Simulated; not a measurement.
Series: H-ended zinc-blende GaP [110] rods of face-fused cages. Isolated molecules, 0 K electronic values unless said otherwise. Each species was relaxed from one start; no search for lower structures was made at this level.

Calculation: the program with PBE-D3(BJ)/def2-SVP.

```csv
species,LUMO (eV),HOMO (eV)
Ga7P7H20 rod of 2 cages,?,-5.77
Ga11P11H28 rod of 4 cages,?,-5.21
Ga15P15H36 rod of 6 cages,-2.92,-4.86
Ga19P19H44 rod of 8 cages,-3.24,-4.59
```

Task: Fill in the missing entries.

Result: 
- Ga7P7H20 rod of 2 cages, LUMO (eV): -1.99
- Ga11P11H28 rod of 4 cages, LUMO (eV): -2.54
